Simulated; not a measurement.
No3+, configuration [Rn] 5f13.

Calculated with a radial shooting solver on a logarithmic mesh with Libxc functionals: Dirac Kohn-Sham, LDA (Slater exchange, Perdew-Wang correlation), spin-unpolarised, spherical densities, point nucleus; open shells fill j = l - 1/2 first.

Energy parts (eV):
part                       energy
total                 -1001171.43
kinetic                1319461.22
electron-nucleus      -2669968.16
Hartree                 364712.60
exchange-correlation    -15377.09

Orbitals (lengths in bohr, moments of r in powers of bohr):
\begin{tabular}{lrrrrrr}
orbital & occ. & eigenvalue (eV) & <1/r> & <r> & <r^2> & <r^4> \\ \hline
1s1/2 & 2 & -149922.5 & 151.3 & 0.01158 & 0.0001918 & 1.098e-07 \\
2s1/2 & 2 & -29188.65 & 39.19 & 0.04773 & 0.002777 & 0.00001407 \\
2p1/2 & 2 & -28221.56 & 38.97 & 0.03804 & 0.001865 & 7.778e-06 \\
2p3/2 & 4 & -21728.60 & 25.71 & 0.04975 & 0.003021 & 0.00001800 \\
3s1/2 & 2 & -7619.275 & 14.01 & 0.1252 & 0.01811 & 0.0005012 \\
3p1/2 & 2 & -7183.102 & 13.87 & 0.1169 & 0.01609 & 0.0004171 \\
3p3/2 & 4 & -5646.799 & 10.34 & 0.1378 & 0.02211 & 0.0007657 \\
3d3/2 & 4 & -4991.605 & 10.24 & 0.1180 & 0.01636 & 0.0004712 \\
3d5/2 & 6 & -4701.738 & 9.620 & 0.1240 & 0.01793 & 0.0005554 \\
4s1/2 & 2 & -2071.588 & 5.996 & 0.2697 & 0.08233 & 0.009702 \\
4p1/2 & 2 & -1870.145 & 5.870 & 0.2666 & 0.08111 & 0.009635 \\
4p3/2 & 4 & -1449.103 & 4.658 & 0.3063 & 0.1066 & 0.01646 \\
4d3/2 & 4 & -1140.313 & 4.490 & 0.2993 & 0.1032 & 0.01626 \\
4d5/2 & 6 & -1066.662 & 4.269 & 0.3105 & 0.1108 & 0.01868 \\
4f5/2 & 6 & -659.3299 & 4.038 & 0.2922 & 0.09907 & 0.01692 \\
4f7/2 & 8 & -638.6216 & 3.955 & 0.2975 & 0.1026 & 0.01806 \\
5s1/2 & 2 & -503.2444 & 2.735 & 0.5449 & 0.3324 & 0.1542 \\
5p1/2 & 2 & -419.3117 & 2.616 & 0.5603 & 0.3531 & 0.1769 \\
5p3/2 & 4 & -307.6279 & 2.147 & 0.6434 & 0.4651 & 0.3079 \\
5d3/2 & 4 & -187.2499 & 1.928 & 0.6996 & 0.5562 & 0.4636 \\
5d5/2 & 6 & -170.8879 & 1.837 & 0.7276 & 0.6017 & 0.5442 \\
5f5/2 & 6 & -37.9159 & 1.337 & 0.9948 & 1.196 & 2.881 \\
5f7/2 & 7 & -35.4464 & 1.295 & 1.027 & 1.280 & 3.348 \\
6s1/2 & 2 & -94.2277 & 1.137 & 1.194 & 1.592 & 3.640 \\
6p1/2 & 2 & -68.7677 & 1.014 & 1.320 & 1.957 & 5.669 \\
6p3/2 & 4 & -50.9700 & 0.8161 & 1.580 & 2.802 & 11.67 \\
\end{tabular}

The highest occupied level is 5f7/2 at -35.446 eV. Summed over all electrons, <r^2> = 47.10 bohr^2, which gives a Langevin (diamagnetic) susceptibility term of -37.3 x 10^-6 cm^3/mol. The density falls to 0.001 e/bohr^3 at r = 3.26 bohr.

Timing: the calculation behind this took 0.17 s on one thread (processor not recorded).
